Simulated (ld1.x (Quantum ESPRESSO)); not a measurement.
# mendelevium (Md): PAW pseudisation with PBE, scalar-relativistic reference atom.

The input file (ld1.x (Quantum ESPRESSO) 7.5):

```
&input
   title='Md', zed=101., rel=1, dft='PBE', iswitch=3,
   config='[Rn] 5f13 6d0 7s1 7p1',
   nld=4, rlderiv=4.60, eminld=-7.0, emaxld=5.0, deld=0.02
 /
 &inputp
   pseudotype=3, lpaw=.true., tm=.true., lloc=-1, rcloc=1.50,
   nlcc=.false.,
   which_augfun='BESSEL', rmatch_augfun=1.40,
   file_pseudopw='Md.UPF', file_wfcaegen='ae.wfc', file_wfcncgen='nc.wfc', file_beta='beta', file_chi='chi', file_wfcusgen='us.wfc'
 /
8
6S  1  0   2.00   0.00  1.55  1.60  0.0
7S  2  0   1.00   0.00  1.55  1.60  0.0
6P  2  1   6.00   0.00  2.20  2.55  0.0
7P  3  1   1.00   0.00  2.20  2.55  0.0
6D  3  2   0.00   0.00  3.40  4.25  0.0
6D  3  2   0.00   4.45  3.40  4.25  0.0
5F  4  3  13.00   0.00  1.30  1.55  0.0
5F  4  3   0.00   0.25  1.30  1.55  0.0
 &test
   configts(1)='5f13 6s2 6p6 6d0 7s1 7p1'
 /
```

Command:

```bash
ld1.x < Md.in > Md.out
```

The program printed (shortened: banner, matrices, multipoles, cross overlaps and the repeated all-electron block are left out):

```
Program LD1 v.7.5
     --------------------------- All-electron run ----------------------------

     Md
     scalar relativistic calculation

     atomic number is101.00
     dft =PBE   lsd =0 sic =0 latt =0  beta=0.20 tr2=1.0E-14
     Exchange-correlation= PBE
                           (   1   4   3   4   0   0   0)
     mesh =1299 r(mesh) = 100.47204 a.u. xmin = -7.00 dx = 0.01250
     1 Ry =  13.60569312 eV, c = 137.03599908

     n l     nl                  e(Ry)          e(Ha)          e(eV)
     1 0     1S 1( 2.00)    -10781.8558     -5390.9279   -146694.6219
     2 0     2S 1( 2.00)     -2091.9374     -1045.9687    -28462.2584
     2 1     2P 1( 6.00)     -1668.1540      -834.0770    -22696.3918
     3 0     3S 1( 2.00)      -543.2981      -271.6490     -7391.9466
     3 1     3P 1( 6.00)      -428.2937      -214.1469     -5827.2331
     4 0     4S 1( 2.00)      -145.6027       -72.8014     -1981.0258
     4 1     4P 1( 6.00)      -108.2571       -54.1286     -1472.9131
     3 2     3D 1(10.00)      -343.7880      -171.8940     -4677.4741
     5 0     5S 1( 2.00)       -33.6097       -16.8048      -457.2828
     5 1     5P 1( 6.00)       -21.6204       -10.8102      -294.1604
     4 2     4D 1(10.00)       -76.0514       -38.0257     -1034.7322
     6 0     6S 1( 2.00)        -4.7085        -2.3542       -64.0622
     5 2     5D 1(10.00)       -10.5469        -5.2734      -143.4973
     4 3     4F 1(14.00)       -43.6905       -21.8453      -594.4399
     6 1     6P 1( 6.00)        -2.0056        -1.0028       -27.2872
     5 3     5F 1(13.00)        -0.5437        -0.2719        -7.3980
     6 2     6D 1( 0.00)        -0.1215        -0.0608        -1.6538
     7 0     7S 1( 1.00)        -0.3895        -0.1947        -5.2989
     7 1     7P 1( 1.00)        -0.1210        -0.0605        -1.6460

     final scf error:  8.8E-15 reached in  27 iterations

     Etot =  -71307.748856 Ry,  -35653.874428 Ha, -970191.348229 eV

     Ekin =   88187.525718 Ry,   44093.762859 Ha, 1199852.412190 eV
     Encl = -184532.242434 Ry,  -92266.121217 Ha,-2510689.061857 eV
     Eh   =   26159.886080 Ry,   13079.943040 Ha,  355923.382142 eV
     Exc  =   -1122.918220 Ry,    -561.459110 Ha,  -15278.080704 eV

     normalization and overlap integrals

     s(1S/1S) =  1.000000  <r> =   0.0118  <r2> =    0.0002  r(max) =   0.0067
     s(2S/2S) =  1.000000  <r> =   0.0494  <r2> =    0.0029  r(max) =   0.0412
     s(2P/2P) =  1.000000  <r> =   0.0475  <r2> =    0.0028  r(max) =   0.0368
     s(3S/3S) =  1.000000  <r> =   0.1278  <r2> =    0.0188  r(max) =   0.1176
     s(3P/3P) =  1.000000  <r> =   0.1346  <r2> =    0.0211  r(max) =   0.1237
     s(4S/4S) =  1.000000  <r> =   0.2743  <r2> =    0.0849  r(max) =   0.2618
     s(4P/4P) =  1.000000  <r> =   0.3003  <r2> =    0.1023  r(max) =   0.2858
     s(3D/3D) =  1.000000  <r> =   0.1231  <r2> =    0.0177  r(max) =   0.1013
     s(5S/5S) =  1.000000  <r> =   0.5552  <r2> =    0.3445  r(max) =   0.5339
     s(5P/5P) =  1.000000  <r> =   0.6321  <r2> =    0.4484  r(max) =   0.5974
     s(4D/4D) =  1.000000  <r> =   0.3102  <r2> =    0.1105  r(max) =   0.2893
     s(6S/6S) =  1.000000  <r> =   1.2267  <r2> =    1.6838  r(max) =   1.1161
     s(5D/5D) =  1.000000  <r> =   0.7294  <r2> =    0.6043  r(max) =   0.6686
     s(4F/4F) =  1.000000  <r> =   0.2995  <r2> =    0.1041  r(max) =   0.2460
     s(6P/6P) =  1.000000  <r> =   1.5830  <r2> =    2.8358  r(max) =   1.3804
     s(5F/5F) =  1.000000  <r> =   1.0859  <r2> =    1.4755  r(max) =   0.8064
     s(6D/6D) =  1.000000  <r> =   3.6307  <r2> =   16.7523  r(max) =   2.2759
     s(7S/7S) =  1.000000  <r> =   3.6755  <r2> =   15.3925  r(max) =   3.0722
     s(7P/7P) =  1.000000  <r> =   5.8512  <r2> =   39.3274  r(max) =   4.8181

     ------------------------ End of All-electron run ------------------------

     --------------------- Generating PAW atomic setup --------------------

      Generating local potential from pseudized AE potential:
      Matching radius rcloc =   1.5000

      Local pseudo, rcloc= 1.507 Estimated cut-off energy=    11.11 Ry

      Computing core charge for PAW:

       r > 0.77 : true rho core
       r < 0.77 : rho core = a sin(br)/r    a=  64.91  b=   3.31

      Integrated core pseudo-charge :  21.57
      Wfc-us  6S rcutus= 1.584  Estimated cut-off energy=    20.81 Ry
      Wfc-us  7S rcutus= 1.584  Estimated cut-off energy=    36.19 Ry
      Wfc-us  6P rcutus= 2.547  Estimated cut-off energy=    13.24 Ry
      Wfc-us  7P rcutus= 2.547  Estimated cut-off energy=    24.46 Ry
      Wfc-us  6D rcutus= 4.199  Estimated cut-off energy=     6.51 Ry
      Wfc-us  6D rcutus= 4.199  Estimated cut-off energy=     6.62 Ry
      Wfc-us  5F rcutus= 1.545  Estimated cut-off energy=    66.96 Ry
      Wfc-us  5F rcutus= 1.545  Estimated cut-off energy=    77.30 Ry

     Required augmentation: BESSEL   radius:    1.400000
     Suggested rho cutoff for augmentation:  77.18 Ry

     Estimated PAW energy =-1437.250450 Ryd

     ------------------- End of pseudopotential generation -------------------

     Computing logarithmic derivative in   4.61194
     Computing logarithmic derivative in   4.61194
     Computing the partial wave expansion
     R is outside the sphere for l=    0 j= 0.00
     R is outside the sphere for l=    0 j= 0.00
     R is outside the sphere for l=    1 j= 0.00
     R is outside the sphere for l=    1 j= 0.00
     R is outside the sphere for l=    2 j= 0.00
     R is outside the sphere for l=    2 j= 0.00
     R is outside the sphere for l=    3 j= 0.00
     R is outside the sphere for l=    3 j= 0.00

     ---------------------- Testing the pseudopotential ----------------------

     Md
     scalar relativistic calculation

     atomic number is101.00   valence charge is 23.00
     dft = SLA  PW   PBX  PBC   lsd =0 sic =0 latt =0  beta=0.20 tr2=1.0E-14
     mesh =1299 r(mesh) = 100.47204 xmin = -7.00 dx = 0.01250

     n l     nl             e AE (Ry)        e PS (Ry)    De AE-PS (Ry)
     4 3     5F   1(13.00)       -0.54374       -0.54369       -0.00005
     1 0     6S   1( 2.00)       -4.70849       -4.70845       -0.00004
     2 1     6P   1( 6.00)       -2.00557       -2.00554       -0.00003
     3 2     6D   1( 0.00)       -0.12155       -0.12160        0.00006
     2 0     7S   1( 1.00)       -0.38946       -0.38945       -0.00002
     3 1     7P   1( 1.00)       -0.12098       -0.12098       -0.00000

     eps = 5.7E-15  iter =  9

     Etot =  -71307.748856 Ry,  -35653.874428 Ha, -970191.348229 eV
     Etotps = -1437.250470 Ry,    -718.625235 Ha,  -19554.788830 eV

     Ekin =     719.911835 Ry,     359.955918 Ha,    9794.899507 eV
     Encl =   -1380.020442 Ry,    -690.010221 Ha,  -18776.134642 eV
     Ehrt =     345.776517 Ry,     172.888258 Ha,    4704.529179 eV
     Ecxc =   -1122.918380 Ry,    -561.459190 Ha,  -15278.082875 eV

     ---------------------- End of pseudopotential test ----------------------
```

Note: ghost state, extra bound levels that the all-electron valence spectrum of the same l lacks: d at -11.6 eV (p not tested). A true bound ghost makes a file unfit for plane-wave use. Its overlap operator is not positive definite in a basis up to 400 Ry (lowest eigenvalue p -0.23), so the file is unfit for use: the generalised eigenproblem breaks down once the basis is large enough, and its test numbers describe a broken file.

Generation and configuration tests took about 3 s on one core of a shared server CPU.

Transferability test of the new file with ld1.x, input:

```
&input
   title='Md', zed=101., rel=1, dft='PBE', iswitch=2,
   config='[Rn] 5f13 6d0 7s1 7p1'
 /
 &test
   file_pseudo='Md.UPF', nconf=8,
   configts(1)='5f13 6s2 6p6 6d0 7s1 7p1',
   configts(2)='5f13 6s2 6p6 6d0 7s2 7p0',
   configts(3)='5f13 6s2 6p6 6d0 7s1 7p0',
   configts(4)='5f13 6s2 6p6 6d0 7s0 7p0',
   configts(5)='5f12 6s2 6p6 6d0 7s0 7p0',
   configts(6)='5f14 6s2 6p6 6d0 7s0 7p0',
   configts(7)='5f11 6s2 6p6 6d0 7s0 7p0',
   configts(8)='5f13 6s2 6p6 6d0 7s0 7p2'
 /
```

```bash
ld1.x < Md.test.in > Md.test.out
```

Pseudopotential blocks of its output, shortened (energy terms left out; the distinct warnings before each block abridged to one line each):

```
     ---------------------- Testing the pseudopotential ----------------------

     n l     nl             e AE (Ry)        e PS (Ry)    De AE-PS (Ry)
     4 3     5F   1(13.00)       -0.54374       -0.54369       -0.00005
     1 0     6S   1( 2.00)       -4.70849       -4.70845       -0.00004
     2 1     6P   1( 6.00)       -2.00557       -2.00554       -0.00003
     3 2     6D   1( 0.00)       -0.12155       -0.12160        0.00006
     2 0     7S   1( 1.00)       -0.38946       -0.38945       -0.00002
     3 1     7P   1( 1.00)       -0.12098       -0.12098       -0.00000

     eps = 5.7E-15  iter =  9

     Etot =  -71307.748856 Ry,  -35653.874428 Ha, -970191.348229 eV
     Etotps = -1437.250470 Ry,    -718.625235 Ha,  -19554.788830 eV

     ---------------------- End of pseudopotential test ----------------------

          Warning: n=3, l=2 expected 0 nodes, found 1
     ---------------------- Testing the pseudopotential ----------------------

     n l     nl             e AE (Ry)        e PS (Ry)    De AE-PS (Ry)
     4 3     5F   1(13.00)       -0.39584       -0.39629        0.00045
     1 0     6S   1( 2.00)       -4.55781       -4.55781        0.00000
     2 1     6P   1( 6.00)       -1.85631       -1.85618       -0.00013
     3 2     6D   1( 0.00)       -0.02714       -0.02714        0.00000
     2 0     7S   1( 2.00)       -0.30032       -0.30032        0.00000
     3 1     7P   1( 0.00)       -0.05948       -0.05944       -0.00004

     eps = 1.6E-15  iter = 17

     Etot =  -71308.003404 Ry,  -35654.001702 Ha, -970194.811524 eV
     Etotps = -1437.505260 Ry,    -718.752630 Ha,  -19558.255425 eV
     dEtot_ae =      -0.254547 Ry
     dEtot_ps =      -0.254790 Ry,   Delta E=       0.000243 Ry

     ---------------------- End of pseudopotential test ----------------------

          ---------------------- Testing the pseudopotential ----------------------

     n l     nl             e AE (Ry)        e PS (Ry)    De AE-PS (Ry)
     4 3     5F   1(13.00)       -0.90495       -0.90524        0.00029
     1 0     6S   1( 2.00)       -5.07007       -5.07013        0.00006
     2 1     6P   1( 6.00)       -2.36702       -2.36701       -0.00001
     3 2     6D   1( 0.00)       -0.44853       -0.44496       -0.00357
     2 0     7S   1( 1.00)       -0.71145       -0.71145        0.00001
     3 1     7P   1( 0.00)       -0.37841       -0.37842        0.00001

     eps = 7.9E-16  iter = 11

     Etot =  -71307.502977 Ry,  -35653.751488 Ha, -970188.002869 eV
     Etotps = -1437.004427 Ry,    -718.502213 Ha,  -19551.441248 eV
     dEtot_ae =       0.245879 Ry
     dEtot_ps =       0.246043 Ry,   Delta E=      -0.000163 Ry

     ---------------------- End of pseudopotential test ----------------------

          ---------------------- Testing the pseudopotential ----------------------

     n l     nl             e AE (Ry)        e PS (Ry)    De AE-PS (Ry)
     4 3     5F   1(13.00)       -1.49354       -1.49297       -0.00057
     1 0     6S   1( 2.00)       -5.66315       -5.66289       -0.00026
     2 1     6P   1( 6.00)       -2.95476       -2.95480        0.00004
     3 2     6D   1( 0.00)       -0.95286       -0.90302       -0.04984  !
     2 0     7S   1( 0.00)       -1.17314       -1.17316        0.00002
     3 1     7P   1( 0.00)       -0.74001       -0.74132        0.00131

     eps = 8.0E-15  iter = 11

     Etot =  -71306.563293 Ry,  -35653.281647 Ha, -970175.217824 eV
     Etotps = -1436.064048 Ry,    -718.032024 Ha,  -19538.646739 eV
     dEtot_ae =       1.185563 Ry
     dEtot_ps =       1.186422 Ry,   Delta E=      -0.000859 Ry

     ---------------------- End of pseudopotential test ----------------------

          ---------------------- Testing the pseudopotential ----------------------

     n l     nl             e AE (Ry)        e PS (Ry)    De AE-PS (Ry)
     4 3     5F   1(12.00)       -2.62965       -2.55839       -0.07126  !
     1 0     6S   1( 2.00)       -6.76013       -6.71173       -0.04840  !
     2 1     6P   1( 6.00)       -3.95792       -3.93814       -0.01979  !
     3 2     6D   1( 0.00)       -1.73353       -1.45092       -0.28261  !
     2 0     7S   1( 0.00)       -1.83093       -1.82641       -0.00452
     3 1     7P   1( 0.00)       -1.26883       -1.28554        0.01671  !

     eps = 7.1E-15  iter = 27

     Etot =  -71304.508623 Ry,  -35652.254311 Ha, -970147.262609 eV
     Etotps = -1434.037873 Ry,    -717.018936 Ha,  -19511.079220 eV
     dEtot_ae =       3.240233 Ry
     dEtot_ps =       3.212597 Ry,   Delta E=       0.027636 Ry

     ---------------------- End of pseudopotential test ----------------------
```

The test run then stopped with an error in new_paw_hamiltonian: “negative rho”.
